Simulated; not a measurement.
One change: `F[SiH]([AlH2])[AlH][Cl]` becomes `F[SiH2][AlH][Cl]`.

PBE0-D4/def2-TZVP geometries, multiplicity 1. Each molecule was computed in one conformer, which needn't be the lowest. `F[SiH]([AlH2])[AlH][Cl]` holds a close contact that its SMILES doesn't draw: Cl···Al 2.51 Å.

| property | `F[SiH]([AlH2])[AlH][Cl]` |
| --- | --- |
| zero-point energy (PBE0-D4/def2-TZVP) / kJ/mol | 90.5 |
| LUMO energy (B3LYP/def2-TZVPP) / eV | -2.67 |
| LUMO energy (ωB97M-V/def2-TZVPP) / eV | -0.81 |
| HOMO energy (B3LYP/def2-TZVPP) / eV | -6.67 |
| HOMO energy (PBE0/def2-TZVPP) / eV | -6.85 |
| LUMO energy (PBE/def2-TZVPP) / eV | -3.26 |

(1) Give the same properties after the change, and the shifts. (Estimate.)

## Answers

(1) The program gave:
| property | `F[SiH2][AlH][Cl]` | shift |
| --- | --- | --- |
| zero-point energy (PBE0-D4/def2-TZVP) / kJ/mol | 74.1 | -16.4 |
| LUMO energy (B3LYP/def2-TZVPP) / eV | -2.31 | 0.36 |
| LUMO energy (ωB97M-V/def2-TZVPP) / eV | -0.45 | 0.36 |
| HOMO energy (B3LYP/def2-TZVPP) / eV | -7.66 | -0.99 |
| HOMO energy (PBE0/def2-TZVPP) / eV | -7.85 | -1.00 |
| LUMO energy (PBE/def2-TZVPP) / eV | -2.87 | 0.39 |

With PBE0 the HOMO falls by 1.00 eV and the LUMO rises by 0.39 eV, so the gap widens by about 1.39 eV. PBE moves the HOMO by -0.81 eV and ωB97M-V by -1.14 eV. The zero-point energy changes by -16.4 kJ/mol with -6 modes.

B3LYP here is the variant with VWN-RPA as its local correlation; programs differ in this.

Wall-clock times of runs on species here (7 to 9 atoms): PBE0-D4/def2-TZVPP single point (2 runs), 1.7 to 4.4 s each; B97M-V/def2-TZVPP single point (2 runs), 4.2 to 12 s each; PBE0-D4/def2-TZVP relaxation (2 runs), 39 to 46 s each; PBE0-D4/def2-TZVP vibrational analysis (2 runs), 51 s to 2.7 min each. They ran on 2 to 4 threads of Arm Neoverse V2 or Intel Xeon 6975P-C. The hosts were shared, and the program was a development build.
